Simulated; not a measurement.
input.yaml

```yaml
crystal:
  periodic: [false, false, false]
  atoms:
    - { symbol: In, position_ang: [-0.091669, -0.380876, 0.027103] }
    - { symbol: C, position_ang: [-0.050788, -0.055637, 2.372702] }
    - { symbol: H, position_ang: [-1.030253, 0.423018, 2.566458] }
    - { symbol: H, position_ang: [0.091056, -0.830879, 3.163104] }
    - { symbol: H, position_ang: [0.786347, 0.661687, 2.486564] }
    - { symbol: Cl, position_ang: [1.885652, 0.328971, -1.023053] }
    - { symbol: Cl, position_ang: [-2.23202, -0.067766, -0.887526] }
    - { symbol: H, position_ang: [0.110773, -2.172682, 0.819256] }
    - { symbol: H, position_ang: [0.058704, -1.373133, 1.604992] }
basis:
  gaussian: { orbitals: def2-SVP }
hamiltonian:
  xc: pbe
  dispersion: d4
md:
  timestep: 0.5
  n_steps: 200
  ensemble: nve
  temperature: 300.0
  initial_velocities: maxwell_boltzmann
  seed: 11202
```

Run as:

```bash
$ dft run input.yaml --threads 2 --pin off --max-ram 3072MiB --backend cpu --events-out ev --progress --plain --runs-dir out
```

Hardware: 2 threads of Arm Neoverse V1, on a shared host.

Task: Roughly how long does this run take, and how much memory?

Result: 6.1 min, with a peak of 0.14 GiB, for 201 ionic steps.
